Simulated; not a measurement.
Consider the redistribution: `F[SiH2]C1[SiH2][SiH2]1` + `C[SiH3]` → `F[SiH3]` + `C[SiH2]C1[SiH2][SiH2]1`.

Calculated with an electronic-structure code (gas phase, PBE0-D4/def2-TZVP geometries, no zero-point term in ΔE). CBS: MP2 limit from def2 TZ/QZ plus the TZ coupled-cluster correction, frozen cores. This one scheme is used for every species. Functionals use def2-TZVPP. B3LYP here is the variant with VWN-RPA as its local correlation; programs differ in this. One conformer a species, not always the lowest. Close contacts that the SMILES don't draw, and that count in the energies: H···Si 1.63 Å in `F[SiH2]C1[SiH2][SiH2]1`; H···Si 1.62 Å in `C[SiH2]C1[SiH2][SiH2]1`.

`F[SiH2]C1[SiH2][SiH2]1`:

```xyz
12

F    -1.157    0.700   -2.544
Si   -0.392   -0.455   -1.733
C    -0.562   -0.226    0.080
Si    0.388    1.091    0.909
Si    0.691   -1.396    1.094
H    -0.979   -1.743   -2.174
H     1.045   -0.381   -2.103
H    -1.584   -0.308    0.452
H     1.230    1.982    0.079
H    -0.220    1.770    2.070
H     1.561    0.106    1.452
H    -0.021   -1.139    2.419
```

`C[SiH3]`:

```xyz
8

C    -0.967    0.063   -0.190
Si    0.865   -0.056    0.170
H    -1.508   -0.766    0.272
H    -1.153    0.032   -1.266
H    -1.378    0.997    0.199
H     1.117   -0.017    1.636
H     1.600    1.075   -0.458
H     1.424   -1.328   -0.364
```

`F[SiH3]`:

Cartesian coordinates in Å:
```
F 0.687 0.372 -1.350
Si -0.018 -0.010 0.035
H -1.382 -0.509 -0.258
H -0.078 1.208 0.878
H 0.791 -1.061 0.695
```

`C[SiH2]C1[SiH2][SiH2]1`:

```xyz
15

C     0.498    2.058    0.034
Si    0.663    0.675   -1.214
C     0.143   -0.956   -0.482
Si    0.996   -1.407    1.244
Si   -1.378   -1.076    0.516
H    -0.544    2.215    0.324
H     1.075    1.838    0.936
H     0.873    2.994   -0.386
H    -0.159    0.988   -2.420
H     2.082    0.574   -1.660
H     0.217   -1.781   -1.192
H     0.541   -2.865    1.204
H    -0.613   -1.104    1.949
H    -2.190    0.142    0.739
H    -2.204   -2.296    0.407
```

Question: Is it downhill or uphill in electronic energy at CCSD(T)/CBS, and by how much? (An estimate is asked.)

Answer: The calculation gave: Uphill: ΔE = +2.9 kcal/mol.

Question: What do these levels give: PBE-D4, B3LYP, MP2/def2-TZVPP, CCSD/def2-TZVPP, MP2/def2-QZVPP, CCSD/CBS(def2)? (Estimate.)

Answer: The calculation gave: PBE-D4 3.3, B3LYP 4.4, MP2/def2-TZVPP 2.5, CCSD/def2-TZVPP 3.2, MP2/def2-QZVPP 2.4, CCSD/CBS(def2) 3.1 kcal/mol.

Largest T1 diagnostic among the species: 0.014.

The D4 term adds −1.5 kcal/mol with B3LYP and −0.9 kcal/mol with PBE0; it sums over pairs of atoms, weighted by their polarisabilities, and B3LYP, whose exchange is more repulsive, gets the larger term. In def2-TZVPP, CCSD(T) changes the Hartree–Fock value by −1.1 kcal/mol (the triples alone add −0.2 kcal/mol) and MP2 changes it by −1.6 kcal/mol.

Wall-clock times of runs on species here (5 to 15 atoms): PBE0-D4/def2-TZVPP single point (4 runs), 0.55 to 3.7 s each on 2 to 4 threads, plus one NVIDIA H100 GPU for one of the runs; PBE-D4/def2-TZVPP single point (4 runs), 0.65 to 3.4 s each on 2 to 4 threads, plus one NVIDIA H100 GPU for one of the runs; CCSD(T)/def2-TZVPP single point (4 runs), 1.4 s to 2.5 min each on 2 to 4 threads, plus one NVIDIA H100 GPU for one of the runs; PBE0-D4/def2-TZVP relaxation (4 runs), 2.8 to 33 s each on 2 to 4 threads, plus one NVIDIA H100 GPU for one of the runs; MP2/def2-QZVPP single point (2 runs), 5.5 to 25 s each on 2 to 4 threads, plus one NVIDIA H100 GPU for one of the runs; PBE0-D4/def2-TZVP vibrational analysis (3 runs), 7.5 s to 2.8 min each on 2 to 4 threads. They ran on various AMD EPYC and Arm Neoverse processors (where recorded). Some hosts and some GPUs were shared with other jobs. The program was a development build.
